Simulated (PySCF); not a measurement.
Species: Mo(THF)(CO)5, C9H8MoO6 (singlet state).
SMILES: `[O+]#[C-]->[Mo](<-[C-]#[O+])(<-[C-]#[O+])(<-[C-]#[O+])(<-[C-]#[O+])<-[O]1CCCC1`

The closed-shell ground state was solved at several levels (PySCF, density fitting, gas phase). Isolated species at its PBE0-D3(BJ)/def2-SVP geometry, gas phase. Atoms past krypton carry effective core potentials; spin–orbit coupling is left out.

```json
{"level": "wB97X-D/pcSseg-1 (def2-TZVP on Mo)", "basis functions": "335", "total energy (Eh)": "-867.1179", "HOMO (eV)": "-7.74", "LUMO (eV)": "-0.26", "gap (eV)": "7.48", "dipole (D)": "7.41"}
{"level": "CAM-B3LYP/def2-SVPD", "basis functions": "416", "total energy (Eh)": "-866.4852", "HOMO (eV)": "-7.22", "LUMO (eV)": "-0.93", "gap (eV)": "6.29", "dipole (D)": "7.40"}
```

Problem. Estimate the row for PBE0/pcSseg-1 (def2-TZVP on Mo), a basis of 335 functions; the other rows only guide the guess.

Solution. Total energy -866.4934 Eh, HOMO -6.19 eV, LUMO -1.93 eV, gap 4.26 eV, dipole 7.25 D.

Problem. Over all these levels, which gives the widest orbital gap and which the narrowest?

Solution. wB97X-D/pcSseg-1 (def2-TZVP on Mo) (range-separated hybrid) has the widest, 7.48 eV, and PBE0/pcSseg-1 (def2-TZVP on Mo) (global hybrid, 25 % exact exchange) the narrowest, 4.26 eV. The two share the basis. From the narrowest to the widest the HOMO moves by -1.55 eV and the LUMO by +1.67 eV.

Problem. How far do the dipole and the HOMO energy spread over the levels?

Solution. The dipole runs from 7.25 to 7.41 D (mean 7.35 D) and the HOMO from -7.74 to -6.19 eV.

The pairwise dispersion term of wB97X-D wasn't added to the energies; at a given geometry it leaves orbitals and properties as they are.

Wall-clock times with 24 atoms in the input: PBE0/pcSseg-1 Mo:def2-TZVP NMR shielding, 85 s; wB97X-D/pcSseg-1 Mo:def2-TZVP NMR shielding, 85 s; TDDFT CAM-B3LYP/def2-SVPD, 2.8 min. They ran on 2 threads of Intel Xeon 6975P-C. Each time covers all that its run computed. The hosts were shared, so the times are rough.
